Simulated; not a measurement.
Reactions of `[InH2][CH]1C[SiH2]1`.

Gas-phase electronic energies from the program, PBE0-D4/def2-TZVP geometries. CCSD(T)/CBS adds triple-zeta CCSD(T) − MP2 to the extrapolated MP2 energy (def2 sets, frozen cores). This one scheme is used for every species. Elements past krypton have def2 core potentials. For Ga, I, In outer-core shells are correlated without core-valence functions, which leaves a few kJ/mol of doubt a bond. Scalar relativity is left out up to krypton.

Question: Order these by ΔE at CCSD(T)/CBS, lowest first. (Estimate.)
A. `[InH2][CH]1C[SiH2]1` + HI → `[InH2][I]` + `C1C[SiH2]1`
B. `[InH2][CH]1C[SiH2]1` + H₂S → `[SH][InH2]` + `C1C[SiH2]1`
C. `[InH2][CH]1C[SiH2]1` + NH₃ → `[NH2][InH2]` + `C1C[SiH2]1`
D. `[InH2][CH]1C[SiH2]1` + H–F → `FC1C[SiH2]1` + `[InH3]`
E. `[InH2][CH]1C[SiH2]1` + `C=[CH][GaH2]` → `C=[C]([GaH2])[InH2]` + `C1C[SiH2]1`

Answer: A (-1.63 eV), B (-1.02 eV), C (-0.18 eV), E (+0.15 eV), D (+1.23 eV).

Largest T1 diagnostic: 0.016, for `[NH2][InH2]`.

Wall-clock times of runs on species here: PBE0-D4/def2-TZVP vibrational analysis (12 runs), 1.2 s to 6.4 min each. They ran on 2 to 4 threads of various AMD EPYC, Arm Neoverse and Intel Xeon processors (where recorded). Some shared hosts; development build.
